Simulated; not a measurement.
Values are calculated unless marked as measured or tabulated.
Task: Coulomb parameter of the 4d shell of neutral technetium in the model configuration [Kr] 4d3.5 5s2 5p1.5, as a second difference U = [E(n + 0.5) + E(n - 0.5) - 2 E(n)] / (0.5)^2 with all orbitals relaxed. "Bare": the charge of the atom changes with n. "Screened": the 5p shell takes up the change at fixed total charge, which measures U(4d,4d) + U(5p,5p) - 2 U(4d,5p). Level of theory: scalar-relativistic Kohn-Sham, r2SCAN, spin-unpolarised, spherical densities, finite nucleus; meta-GGA in the generalised Kohn-Sham scheme; Fermi nuclear charge, rms radius 4.4112 fm (a radial shooting solver on a logarithmic mesh with Libxc functionals). Estimate both.

Result: U(bare) = 9.716 eV, U(screened by 5p) = 2.771 eV, against the Slater integral F0(4d,4d) = 15.729 eV with frozen orbitals. The step up makes a negative ion, whose loosely bound charge lowers the bare value.

Run times: 5 timed runs behind this took 0.09 to 0.11 s of wall time each (median 0.1 s), on one thread (processor not recorded).
